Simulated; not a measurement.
Redistribution: C2H3F3O + CHBr2F → C2H4F2O + CBr2F2

Species: C2H3F3O `FCOC(F)F`, singlet; CHBr2F (dibromofluoromethane) `FC(Br)Br`, singlet; C2H4F2O `COC(F)F`, singlet; CBr2F2 `FC(F)(Br)Br`, singlet. The partners trade F for H; both sit on C, so the bond types are kept.

Shapes, held fixed at every level: PBE0-D4/def2-TZVP. Flexible molecules stand in one conformer, not always the lowest. Programs: an electronic-structure code. Electronic energies: no zero-point or thermal term.

Task: Estimate ΔE of this reaction.

Result: The highest level, CCSD(T)/def2-TZVPP, gives ΔE = +10.2 kJ/mol; the levels span +0.6 to +12.2. The column of differences is taken from that level and isn't an error. No measured value is set beside it here. Relativity is left out for Br. Outer-core shells of Br are correlated, in sets that cover them unevenly. Core time is wall time times threads, on shared x86 and Arm servers, and rough.

```
               level                    kind  ΔE (kJ/mol)  less CCSD(T)/def2-TZVPP core time (sum over the molecules)
r2SCAN-D4/def2-TZVPP                meta-GGA         +0.6                     -9.6                               63 s
 B3LYP-D4/def2-TZVPP           global hybrid         +7.2                     -3.0                               56 s
  wB97X-V/def2-TZVPP  range-separated hybrid         +6.1                     -4.1                               97 s
   B2PLYP/def2-TZVPP           double hybrid         +9.3                     -0.9                               71 s
      MP2/def2-TZVPP     perturbation theory         +8.8                     -1.4                                  –
     CCSD/def2-TZVPP   coupled cluster or CI        +12.2                     +2.0                                  –
  CCSD(T)/def2-TZVPP   coupled cluster or CI        +10.2                      0.0                             28 min
```

Cost: 23 timed runs behind this (inputs of 5 to 9 atoms) took 2.6 s to 2.8 min of wall time each (median 4.4 s), on 2 to 4 threads of various AMD EPYC, Arm Neoverse and Intel Xeon processors, plus one NVIDIA H100 GPU for 2 of the runs. For example: B3LYP-D4/def2-TZVPP single point (4 runs), 2.7 to 3.4 s each on 2 to 4 threads; PBE0-D4/def2-TZVP vibrational analysis (3 runs), 43 to 59 s each on 2 to 4 threads, plus one NVIDIA H100 GPU for one of the runs. This isn't a like-for-like benchmark. The hosts and some GPUs were shared, and the program was a development build.
